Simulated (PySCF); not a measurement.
PySCF job for (E)-1-chloro-1-fluoroprop-1-ene (C₃H₄ClF), SMILES C/C=C(\F)Cl, PBE/def2-TZVP. Geometry: B3LYP-D3(BJ)/def2-SVP.

```python
import numpy as np
from pyscf import gto, scf, dft, lo
from pyscf.data import radii
from pyscf.prop.polarizability import rks as pol

mol = gto.M(
    atom='''
    C     0.26704798   -2.39922999    0.00000000
    C     0.70485476   -0.96615455   -0.00000000
    C    -0.13441000    0.06949023   -0.00000000
    F    -1.45973051   -0.06981998   -0.00000000
    Cl    0.34446863    1.73439700    0.00000000
    H     0.65635152   -2.92938980    0.88584006
    H    -0.82787703   -2.48762721    0.00000001
    H     0.65635152   -2.92938980   -0.88584005
    H     1.77182541   -0.73459650   -0.00000000
    ''',
    basis='def2-TZVP',
    charge=0,
    spin=0,
    symmetry=True,
    max_memory=1600,
    verbose=4,
)
mf = dft.RKS(mol, xc='pbe').density_fit(auxbasis='def2-universal-jkfit')
mf.grids.level = 3
mf.conv_tol = 1e-10
mf.max_cycle = 100
mf.kernel()
mf.analyze()

# [left out here: the lines that compute and print the populations, bond orders and multipoles]
```

Log of the run:

```
PySCF version 2.14.0

[INPUT] verbose = 4
[INPUT] num. atoms = 9
[INPUT] num. electrons = 48
[INPUT] charge = 0
[INPUT] spin (= nelec alpha-beta = 2S) = 0
[INPUT] symmetry True subgroup None
[INPUT] Mole.unit = angstrom
[INPUT] Symbol           X                Y                Z      unit          X                Y                Z       unit  Magmom
[INPUT]  1 C      0.267047980000  -2.399229990000   0.000000000000 AA    0.504647544318  -4.533887590943   0.000000000000 Bohr   0.0
[INPUT]  2 C      0.704854760000  -0.966154550000   0.000000000000 AA    1.331982453996  -1.825767493502   0.000000000000 Bohr   0.0
[INPUT]  3 C     -0.134410000000   0.069490230000   0.000000000000 AA   -0.253998088403   0.131317503033   0.000000000000 Bohr   0.0
[INPUT]  4 F     -1.459730510000  -0.069819980000   0.000000000000 AA   -2.758490879572  -0.131940640223   0.000000000000 Bohr   0.0
[INPUT]  5 Cl     0.344468630000   1.734397000000   0.000000000000 AA    0.650951369204   3.277535321267   0.000000000000 Bohr   0.0
[INPUT]  6 H      0.656351520000  -2.929389800000   0.885840060000 AA    1.240324614242  -5.535744434094   1.673995103568 Bohr   0.0
[INPUT]  7 H     -0.827877030000  -2.487627210000   0.000000010000 AA   -1.564460851518  -4.700934126916   0.000000018897 Bohr   0.0
[INPUT]  8 H      0.656351520000  -2.929389800000  -0.885840050000 AA    1.240324614242  -5.535744434094  -1.673995084671 Bohr   0.0
[INPUT]  9 H      1.771825410000  -0.734596500000   0.000000000000 AA    3.348264765445  -1.388186197064   0.000000000000 Bohr   0.0

nuclear repulsion = 212.361804478357
point group symmetry = Cs
symmetry origin: [-7.87385925e-10  3.93692935e-10  7.87385888e-10]
symmetry axis x: [ 1.00000000e+00 -5.68856050e-10 -6.16363346e-11]
symmetry axis y: [-5.68856050e-10 -1.00000000e+00  4.76553058e-10]
symmetry axis z: [6.16363349e-11 4.76553052e-10 1.00000000e+00]
num. orbitals of irrep A' = 125
num. orbitals of irrep A" = 60
number of shells = 73
number of NR pGTOs = 279
[...]
MO #133 (A' #90), energy= 3.02941833111513 occ= 0
MO #134 (A" #44), energy= 3.03779348670844 occ= 0
MO #135 (A' #91), energy= 3.10179258875204 occ= 0
MO #136 (A" #45), energy= 3.10288101964738 occ= 0
MO #137 (A' #92), energy= 3.18099886027218 occ= 0
MO #138 (A" #46), energy= 3.18125429644724 occ= 0
MO #139 (A" #47), energy= 3.20918743817427 occ= 0
MO #140 (A' #93), energy= 3.27749083506303 occ= 0
MO #141 (A" #48), energy= 3.29422847230253 occ= 0
MO #142 (A' #94), energy= 3.30231681782561 occ= 0
MO #143 (A' #95), energy= 3.36936427872576 occ= 0
MO #144 (A' #96), energy= 3.39580880243135 occ= 0
MO #145 (A" #49), energy= 3.47965192302059 occ= 0
MO #146 (A' #97), energy= 3.49347976025199 occ= 0
MO #147 (A' #98), energy= 3.58477309551357 occ= 0
MO #148 (A" #50), energy= 3.62889875968962 occ= 0
MO #149 (A' #99), energy= 3.68228069220071 occ= 0
MO #150 (A" #51), energy= 3.7425485902624 occ= 0
MO #151 (A' #100), energy= 3.7550647260235 occ= 0
MO #152 (A' #101), energy= 3.77893740966699 occ= 0
MO #153 (A' #102), energy= 3.88325265292852 occ= 0
MO #154 (A" #52), energy= 3.96648407217896 occ= 0
MO #155 (A' #103), energy= 3.99039535586514 occ= 0
MO #156 (A' #104), energy= 4.16929662327598 occ= 0
MO #157 (A" #53), energy= 4.24142896604753 occ= 0
MO #158 (A' #105), energy= 4.28592005591517 occ= 0
MO #159 (A' #106), energy= 4.34907947658459 occ= 0
MO #160 (A" #54), energy= 4.34996141451772 occ= 0
MO #161 (A' #107), energy= 4.48777441229689 occ= 0
MO #162 (A' #108), energy= 4.58385163056577 occ= 0
MO #163 (A' #109), energy= 4.67399104286995 occ= 0
MO #164 (A' #110), energy= 4.79696097228629 occ= 0
MO #165 (A' #111), energy= 5.17353879136272 occ= 0
MO #166 (A" #55), energy= 6.70624202114616 occ= 0
MO #167 (A' #112), energy= 6.70889311753418 occ= 0
MO #168 (A" #56), energy= 6.8169659009409 occ= 0
MO #169 (A' #113), energy= 6.85589415812822 occ= 0
MO #170 (A" #57), energy= 7.07427536035781 occ= 0
MO #171 (A' #114), energy= 7.2068026491869 occ= 0
MO #172 (A' #115), energy= 7.28795919641965 occ= 0
MO #173 (A" #58), energy= 8.15825300780134 occ= 0
MO #174 (A' #116), energy= 8.25476619920185 occ= 0
MO #175 (A" #59), energy= 8.58327675832106 occ= 0
MO #176 (A' #117), energy= 8.71685188587267 occ= 0
MO #177 (A' #118), energy= 8.80587367124951 occ= 0
MO #178 (A" #60), energy= 10.5260126689776 occ= 0
MO #179 (A' #119), energy= 10.5806815649605 occ= 0
MO #180 (A' #120), energy= 11.0880976852466 occ= 0
MO #181 (A' #121), energy= 21.8596208886819 occ= 0
MO #182 (A' #122), energy= 22.0158276549177 occ= 0
MO #183 (A' #123), energy= 22.4805761332023 occ= 0
MO #184 (A' #124), energy= 25.3390376944696 occ= 0
MO #185 (A' #125), energy= 56.7050039879695 occ= 0
 ** Mulliken pop on meta-lowdin orthogonal AOs  **
 ** Mulliken pop  **
pop of  0 C 1s            1.99985
pop of  0 C 2s            1.02531
pop of  0 C 3s            0.00257
pop of  0 C 4s            0.00100
pop of  0 C 5s            0.00003
pop of  0 C 2px           1.13749
pop of  0 C 2py           1.03043
pop of  0 C 2pz           1.13186
pop of  0 C 3px           0.00254
pop of  0 C 3py           0.00336
pop of  0 C 3pz           0.00193
pop of  0 C 4px           0.00026
pop of  0 C 4py           0.00066
pop of  0 C 4pz           0.00013
pop of  0 C 3dxy          0.00048
pop of  0 C 3dyz          0.00098
pop of  0 C 3dz^2         0.00095
pop of  0 C 3dxz          0.00068
pop of  0 C 3dx2-y2       0.00111
pop of  0 C 4dxy          0.00032
pop of  0 C 4dyz          0.00013
pop of  0 C 4dz^2         0.00010
pop of  0 C 4dxz          0.00005
pop of  0 C 4dx2-y2       0.00021
pop of  0 C 4f-3          0.00014
pop of  0 C 4f-2          0.00007
pop of  0 C 4f-1          0.00074
pop of  0 C 4f+0          0.00002
pop of  0 C 4f+1          0.00054
pop of  0 C 4f+2          0.00002
pop of  0 C 4f+3          0.00062
pop of  1 C 1s            1.99985
pop of  1 C 2s            0.98822
pop of  1 C 3s            0.00391
pop of  1 C 4s            0.00061
pop of  1 C 5s            0.00010
pop of  1 C 2px           1.09229
pop of  1 C 2py           1.00696
pop of  1 C 2pz           1.06023
pop of  1 C 3px           0.00478
pop of  1 C 3py           0.00486
pop of  1 C 3pz           0.00447
pop of  1 C 4px           0.00088
pop of  1 C 4py           0.00108
pop of  1 C 4pz           0.00018
pop of  1 C 3dxy          0.00189
pop of  1 C 3dyz          0.00096
pop of  1 C 3dz^2         0.00200
pop of  1 C 3dxz          0.00020
pop of  1 C 3dx2-y2       0.00085
pop of  1 C 4dxy          0.00024
pop of  1 C 4dyz          0.00014
pop of  1 C 4dz^2         0.00011
pop of  1 C 4dxz          0.00014
pop of  1 C 4dx2-y2       0.00062
pop of  1 C 4f-3          0.00036
pop of  1 C 4f-2          0.00004
pop of  1 C 4f-1          0.00046
pop of  1 C 4f+0          0.00034
pop of  1 C 4f+1          0.00054
pop of  1 C 4f+2          0.00005
pop of  1 C 4f+3          0.00082
pop of  2 C 1s            1.99986
pop of  2 C 2s            0.94315
pop of  2 C 3s            0.00757
pop of  2 C 4s            0.00087
pop of  2 C 5s            0.00013
pop of  2 C 2px           0.73994
pop of  2 C 2py           0.92847
pop of  2 C 2pz           1.10173
pop of  2 C 3px           0.01149
pop of  2 C 3py           0.00796
pop of  2 C 3pz           0.00102
pop of  2 C 4px           0.00076
pop of  2 C 4py           0.00142
pop of  2 C 4pz           0.00018
pop of  2 C 3dxy          0.00455
pop of  2 C 3dyz          0.00219
pop of  2 C 3dz^2         0.00229
pop of  2 C 3dxz          0.00448
pop of  2 C 3dx2-y2       0.00259
pop of  2 C 4dxy          0.00019
pop of  2 C 4dyz          0.00014
pop of  2 C 4dz^2         0.00012
pop of  2 C 4dxz          0.00010
pop of  2 C 4dx2-y2       0.00083
pop of  2 C 4f-3          0.00077
pop of  2 C 4f-2          0.00001
pop of  2 C 4f-1          0.00094
pop of  2 C 4f+0          0.00075
pop of  2 C 4f+1          0.00069
pop of  2 C 4f+2          0.00015
pop of  2 C 4f+3          0.00094
pop of  3 F 1s            1.99995
pop of  3 F 2s            1.82929
pop of  3 F 3s            0.00450
pop of  3 F 4s            0.00057
pop of  3 F 5s            0.00003
pop of  3 F 2px           1.53496
pop of  3 F 2py           1.93117
pop of  3 F 2pz           1.90560
pop of  3 F 3px           0.00153
pop of  3 F 3py           0.00368
pop of  3 F 3pz           0.00206
pop of  3 F 4px           0.00014
pop of  3 F 4py           0.00009
pop of  3 F 4pz           0.00012
pop of  3 F 3dxy          0.00143
pop of  3 F 3dyz          0.00005
pop of  3 F 3dz^2         0.00115
pop of  3 F 3dxz          0.00149
pop of  3 F 3dx2-y2       0.00320
pop of  3 F 4dxy          0.00015
pop of  3 F 4dyz          0.00001
pop of  3 F 4dz^2         0.00015
pop of  3 F 4dxz          0.00011
pop of  3 F 4dx2-y2       0.00036
pop of  3 F 4f-3          0.00007
pop of  3 F 4f-2          0.00000
pop of  3 F 4f-1          0.00001
pop of  3 F 4f+0          0.00003
pop of  3 F 4f+1          0.00009
pop of  3 F 4f+2          0.00005
pop of  3 F 4f+3          0.00014
pop of  4 Cl 1s           1.99999
pop of  4 Cl 2s           1.99963
pop of  4 Cl 3s           1.86582
pop of  4 Cl 4s           0.00370
pop of  4 Cl 5s           0.00022
pop of  4 Cl 2px          1.99990
pop of  4 Cl 2py          1.99986
pop of  4 Cl 2pz          1.99990
pop of  4 Cl 3px          1.89869
pop of  4 Cl 3py          1.29882
pop of  4 Cl 3pz          1.92369
pop of  4 Cl 4px          0.00281
pop of  4 Cl 4py          0.00545
pop of  4 Cl 4pz          0.00156
pop of  4 Cl 5px          0.00014
pop of  4 Cl 5py          0.00040
pop of  4 Cl 5pz          0.00014
pop of  4 Cl 6px          0.00014
pop of  4 Cl 6py          0.00009
pop of  4 Cl 6pz          0.00005
pop of  4 Cl 3dxy         0.00368
pop of  4 Cl 3dyz         0.00598
pop of  4 Cl 3dz^2        0.00234
pop of  4 Cl 3dxz         0.00030
pop of  4 Cl 3dx2-y2      0.00595
pop of  4 Cl 4dxy         0.00041
pop of  4 Cl 4dyz         0.00008
pop of  4 Cl 4dz^2        0.00002
pop of  4 Cl 4dxz         0.00007
pop of  4 Cl 4dx2-y2      0.00020
pop of  4 Cl 4f-3         0.00034
pop of  4 Cl 4f-2         0.00007
pop of  4 Cl 4f-1         0.00024
pop of  4 Cl 4f+0         0.00011
pop of  4 Cl 4f+1         0.00004
pop of  4 Cl 4f+2         0.00015
pop of  4 Cl 4f+3         0.00039
pop of  5 H 1s            0.86247
pop of  5 H 2s            0.00388
pop of  5 H 3s            0.00248
pop of  5 H 2px           0.00013
pop of  5 H 2py           0.00021
pop of  5 H 2pz           0.00039
pop of  6 H 1s            0.86109
pop of  6 H 2s            0.00441
pop of  6 H 3s            0.00258
pop of  6 H 2px           0.00059
pop of  6 H 2py           0.00009
pop of  6 H 2pz           0.00006
pop of  7 H 1s            0.86247
pop of  7 H 2s            0.00388
pop of  7 H 3s            0.00248
pop of  7 H 2px           0.00013
pop of  7 H 2py           0.00021
pop of  7 H 2pz           0.00039
pop of  8 H 1s            0.85054
pop of  8 H 2s            0.00503
pop of  8 H 3s            0.00281
pop of  8 H 2px           0.00066
pop of  8 H 2py           0.00015
pop of  8 H 2pz           0.00032
 [note: PySCF takes these on meta-Lowdin orbitals]
 ** Mulliken atomic charges  **
charge of    0C =     -0.34457
charge of    1C =     -0.17820
charge of    2C =      0.23373
charge of    3F =     -0.22217
charge of    4Cl =     -0.02134
charge of    5H =      0.13044
charge of    6H =      0.13119
charge of    7H =      0.13044
charge of    8H =      0.14048
Dipole moment(X, Y, Z, Debye):  0.87787, -1.33926,  0.00000
Mulliken charges [-0.327  -0.1863  0.1931 -0.1335 -0.0699  0.1295  0.1353  0.1295  0.1294] spin [0. 0. 0. 0. 0. 0. 0. 0. 0.]
lowdin charges [-0.2978 -0.2368 -0.641   0.2196  0.4024  0.1341  0.1327  0.1341  0.1526] spin [0. 0. 0. 0. 0. 0. 0. 0. 0.]
meta_lowdin charges [-0.3446 -0.1782  0.2337 -0.2222 -0.0213  0.1304  0.1312  0.1304  0.1405] spin [0. 0. 0. 0. 0. 0. 0. 0. 0.]
IAO charges [-0.4314 -0.2143  0.226  -0.2322  0.001   0.1594  0.1607  0.1594  0.1715] spin [0. 0. 0. 0. 0. 0. 0. 0. 0.]
bond order C1-C2: Mayer 1.004, Wiberg (Lowdin) 1.311
bond order C1-C3: Mayer 0.025, Wiberg (Lowdin) 0.233
bond order C2-C3: Mayer 1.826, Wiberg (Lowdin) 2.014
bond order C2-F4: Mayer 0.006, Wiberg (Lowdin) 0.181
bond order C3-F4: Mayer 1.127, Wiberg (Lowdin) 1.787
bond order C2-Cl5: Mayer 0.059, Wiberg (Lowdin) 0.222
bond order C3-Cl5: Mayer 1.173, Wiberg (Lowdin) 1.742
bond order F4-Cl5: Mayer 0.020, Wiberg (Lowdin) 0.105
bond order C1-H6: Mayer 0.952, Wiberg (Lowdin) 0.888
bond order C1-H7: Mayer 0.965, Wiberg (Lowdin) 0.894
bond order C1-H8: Mayer 0.952, Wiberg (Lowdin) 0.888
bond order C2-H9: Mayer 0.929, Wiberg (Lowdin) 0.818
bond order C3-H9: Mayer 0.019, Wiberg (Lowdin) 0.128
dipole / D [ 0.8779 -1.3393  0.    ] traceless quadrupole (Buckingham) / D A [[-0.8046 -0.7532  0.    ]
 [-0.7532  2.786  -0.    ]
 [ 0.     -0.     -1.9814]]
ESP charges [-0.26   -0.047   0.0031 -0.0526 -0.0456  0.0964  0.1075  0.0964  0.1018]
Isotropic polarizability 51.8139096905
Polarizability anisotropy 34.6295138273
```

The calculation finished and met its thresholds.
